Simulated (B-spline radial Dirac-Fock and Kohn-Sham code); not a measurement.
Binding energies of Es⁴⁹⁺

System: the Es⁴⁹⁺ ion, 1s2 2s2 2p6 3s2 3p6 3d10 4s2 4p6 4d10 4f4; nuclear rms radius 5.8505 fm (A = 252).

Input of the calculation (task.json; shells as n, l, electrons):

```json
{"items": [{
  "Z": 99,
  "q": 49,
  "cfg": [[1, 0, 2], [2, 0, 2], [2, 1, 6], [3, 0, 2], [3, 1, 6], [3, 2, 10], [4, 0, 2], [4, 1, 6], [4, 2, 10], [4, 3, 4]],
  "A": 252,
  "rrms": 5.8505,
  "do": ["binding"]
}]}
```

Run with: `python xray_run.py task.json out`

Method: Dirac-Fock ΔSCF + Breit + QED. Computed with an atomic code on a B-spline grid. No correlation. Energies are counted from the vacuum level.

All terms are in eV, carry their sign (relaxation lowers the binding energy) and add up to the binding energy; ⟨r⟩ is the mean radius of the orbital in the initial state.

```tsv
subshell	−ε (Koopmans)	relaxation	Breit	QED	binding energy	⟨r⟩ (bohr)
K (1s)	141752.2	-82.22	-622.82	-333.82	140713.4	0.012
L1 (2s)	29280.1	-38.01	-81.84	-58.11	29102.2	0.050
L2 (2p1/2)	28362.0	-44.27	-134.88	-6.87	28176.0	0.040
L3 (2p3/2)	22805.9	-36.76	-68.24	-8.14	22692.7	0.051
M1 (3s)	9298.8	-13.30	-17.77	-13.81	9253.9	0.131
M2 (3p1/2)	8882.9	-14.74	-29.01	-2.10	8837.1	0.122
M3 (3p3/2)	7549.1	-11.82	-14.18	-2.35	7520.7	0.142
M4 (3d3/2)	6913.1	-14.76	-12.80	0.83	6886.4	0.122
M5 (3d5/2)	6656.2	-13.76	-8.78	0.22	6633.9	0.127
N1 (4s)	3960.6	-2.54	-5.39	-4.21	3948.5	0.272
N2 (4p1/2)	3767.8	-2.74	-8.56	-0.61	3755.9	0.268
N3 (4p3/2)	3358.8	-2.05	-4.02	-0.73	3352.0	0.298
N4 (4d3/2)	3057.9	-2.37	-3.45	0.22	3052.3	0.288
N5 (4d5/2)	2980.5	-2.13	-2.28	0.04	2976.1	0.296
N6,7 (4f)	2620.2	-2.68	-0.72	0.19	2617.0	0.273
```

For the deepest level, K (1s), the Breit terms make up -0.443 % of the binding energy, QED -0.237 % and orbital relaxation -0.058 %.

Spin-orbit splittings: 2p 5483.3 eV, 3p 1316.4 eV, 3d 252.5 eV, 4p 403.9 eV, 4d 76.19 eV.

Going to the tabulated ground configuration of the next ion removes an electron from N6,7 (4f), computed at 2617.0 eV. NIST lists 2580 ± 120 eV as the ionisation energy of this species (theoretical), -36.97 eV from the computed value, within the stated uncertainty.
